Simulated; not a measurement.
All-electron atom: P II in [He] 2s2 2p4 3s2 3p2 4p2 (not the ground configuration).

Method: Dirac Kohn-Sham, BLYP, spin-unpolarised, spherical densities, finite nucleus; open shells fill j = l - 1/2 first; Fermi nuclear charge, rms radius 3.1889 fm; computed with a radial shooting solver on a logarithmic mesh with Libxc functionals.

Energy parts (eV):
| part | energy |
|---|---|
| total | -8980.643 |
| kinetic | 9019.121 |
| electron-nucleus | -20797.323 |
| Hartree | 3358.334 |
| exchange-correlation | -560.776 |

Orbitals (lengths in bohr, moments of r in powers of bohr; <r^-3> diverges for s and p1/2):
orbital,occ.,eigenvalue (eV),<r^4>,<r^-3>,small-component weight
1s1/2,2,-2180.466,0.0005356,-,2.84e-03
2s1/2,2,-241.1608,0.1498,-,4.63e-04
2p1/2,2,-196.0639,0.1290,-,4.45e-04
2p3/2,2,-194.9983,0.1308,72.20,4.43e-04
3s1/2,2,-41.0182,10.63,-,9.84e-05
3p1/2,2,-30.0110,15.18,-,8.50e-05
3p3/2,0,-29.8808,15.35,8.855,8.46e-05
3d3/2,0,-14.3149,36.46,0.7025,5.49e-05
3d5/2,0,-14.3041,36.54,0.6998,5.48e-05
4s1/2,0,-9.5523,431.1,-,2.21e-05
4p1/2,2,-7.0067,748.3,-,1.78e-05
4p3/2,0,-6.9868,754.2,1.354,1.77e-05

The highest occupied level is 4p1/2 at -7.007 eV. The configuration is held as typed, so some empty levels lie below it. The electron density at the nucleus is 2421 e/bohr^3.

The calculation behind this needed 0.12 s of wall time on one thread (processor not recorded).
